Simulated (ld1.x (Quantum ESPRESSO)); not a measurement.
Cutoff test, rhodium (Rh), TM

- Element: rhodium (Rh)
- Generator: ld1.x (Quantum ESPRESSO) 7.5
- Type: norm-conserving Troullier–Martins (Kleinman–Bylander form)
- Functional: PBEsol
- Relativity: scalar-relativistic
- Frozen core: [Ar] 3d10 4s2
- Valence charge: 15
- Reference configuration: 4p6 4d8 5s0 5p0 (charge +1)
- Partial waves: 4p (bound): rc 1.30 bohr; 4d (bound): rc 1.60 bohr; 5s (bound, empty): rc 2.65 bohr
- Local potential: the s channel
- Core correction: Bessel-smoothed model core inside 1.05 bohr

The pseudo-atom Hamiltonian at the reference potential is diagonalised in spherical Bessel functions j_l(qr) that vanish at 20 bohr, with q² up to the cutoff. All-electron valence levels (Ry): 4p -4.2698, 5p -0.4469, 4d -0.9986, 5s -0.7893.

Task: How do the lowest levels (Ry) of each channel move with the cutoff, and are there ghosts?

Result:

```tsv
cutoff (Ry)	p #1	p #2	p #3	d #1	s #1	s #2	f #1	f #2	Σ f·Δε (mRy)
8	-2.4006	-0.3424	-0.1124	-0.2207	-0.7849	-0.2087	-0.0485	0.0515	17439.1
15	-3.9479	-0.3841	-0.1214	-0.3091	-0.7881	-0.2092	-0.0485	0.0515	7447.6
25	-4.2224	-0.3862	-0.1218	-0.7177	-0.7892	-0.2095	-0.0485	0.0515	2531.8
40	-4.2347	-0.3863	-0.1218	-0.9732	-0.7893	-0.2095	-0.0485	0.0515	414.2
60	-4.2648	-0.3866	-0.1219	-0.9981	-0.7893	-0.2095	-0.0485	0.0515	33.7
90	-4.2687	-0.3867	-0.1219	-0.9985	-0.7893	-0.2095	-0.0485	0.0515	7.6
120	-4.2696	-0.3867	-0.1219	-0.9986	-0.7893	-0.2095	-0.0485	0.0515	1.3
180	-4.2698	-0.3867	-0.1219	-0.9986	-0.7893	-0.2095	-0.0485	0.0515	0.1
400	-4.2698	-0.3867	-0.1219	-0.9986	-0.7893	-0.2095	-0.0485	0.0515	0.0
```

Result: no extra level below or beside the all-electron valence levels (p, d, s, f tested); 10 mRy is reached at 80 Ry and 1 mRy at 140 Ry.

Its largest configuration-test error is -1060 meV.

Run time: the run behind this took 1.2 s of wall time on one thread (processor not recorded).
